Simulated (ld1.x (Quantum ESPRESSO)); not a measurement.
**iron TM: all-electron and pseudo phase curves**

| Property | Result |
| --- | --- |
| Element | Fe |
| Generator | ld1.x (Quantum ESPRESSO) 7.5 |
| Type | norm-conserving Troullier–Martins (Kleinman–Bylander form) |
| Functional | PBEsol |
| Relativity | scalar-relativistic |
| Frozen core | [Ne] |
| Valence charge | 16 |
| Reference configuration | 3s2 3p6 3d6 4s0 4p0 (charge +2) |
| Partial waves | 3p (bound): rc 1.20 bohr; 3d (bound): rc 1.50 bohr; 3s (bound): rc 0.95 bohr |
| Local potential | the s channel |
| Core correction | none |

The phase is arctan(r·u′/u) with u = r·R(r), unwrapped; energies in Ry, scanned from -10 to 5 Ry. A pole is an energy at which the radial function vanishes at the test radius. The pseudo phase is shifted by a multiple of π to meet the all-electron one at the reference energy, and phase errors are pseudo minus all-electron; the curves can meet again beyond the range given. Levels narrower than the energy grid can be missing from the lists of poles.

```tsv
channel	radius (bohr)	reference energy (Ry)	poles, all-electron	poles, pseudo	unbroken range about the reference energy with phases within 0.05 rad	phase error 1 Ry above the reference energy (rad)
s	1.65	-8.24	-7.90	-7.90	below -0.8	-0.000
p	1.65	-5.76	-5.26	-5.26	below 1.0	-0.000
d	1.65	-1.89	-0.98	-0.96	below 2.2	+0.004
```

Phases in the p channel:

```
E (Ry)  all-electron  pseudo
-10.00         1.327   1.327
 -9.76         1.321   1.321
 -9.52         1.314   1.314
 -9.28         1.307   1.307
 -9.04         1.299   1.298
 -8.80         1.289   1.289
 -8.56         1.278   1.278
 -8.32         1.266   1.266
 -8.08         1.251   1.250
 -7.84         1.232   1.232
 -7.60         1.208   1.208
 -7.36         1.177   1.177
 -7.12         1.133   1.132
 -6.88         1.064   1.063
 -6.64         0.944   0.943
 -6.40         0.682   0.681
 -6.16        -0.017  -0.019
 -5.92        -0.948  -0.948
 -5.68        -1.339  -1.339
 -5.44        -1.501  -1.501
 -5.20        -1.587  -1.588
 -4.96        -1.642  -1.642
 -4.72        -1.681  -1.681
 -4.48        -1.710  -1.711
 -4.24        -1.735  -1.735
 -4.00        -1.756  -1.756
 -3.76        -1.774  -1.775
 -3.52        -1.792  -1.793
 -3.28        -1.808  -1.810
 -3.04        -1.825  -1.826
 -2.80        -1.841  -1.843
 -2.56        -1.858  -1.860
 -2.32        -1.875  -1.878
 -2.08        -1.893  -1.897
 -1.84        -1.913  -1.917
 -1.60        -1.934  -1.938
 -1.36        -1.957  -1.962
 -1.12        -1.983  -1.989
 -0.88        -2.011  -2.019
 -0.64        -2.043  -2.053
 -0.40        -2.080  -2.092
 -0.16        -2.123  -2.137
  0.08        -2.173  -2.191
  0.32        -2.233  -2.256
  0.56        -2.304  -2.334
  0.80        -2.391  -2.429
  1.04        -2.497  -2.547
  1.28        -2.626  -2.691
  1.52        -2.783  -2.864
  1.76        -2.965  -3.063
  2.00        -3.167  -3.276
  2.24        -3.374  -3.485
  2.48        -3.570  -3.675
  2.72        -3.743  -3.836
  2.96        -3.889  -3.970
  3.20        -4.008  -4.078
  3.44        -4.106  -4.166
  3.68        -4.186  -4.238
  3.92        -4.252  -4.298
  4.16        -4.307  -4.348
  4.40        -4.354  -4.390
  4.64        -4.393  -4.426
  4.88        -4.427  -4.458
```

Cost: the calculation behind this took 3.1 s of wall time on one thread (processor not recorded).
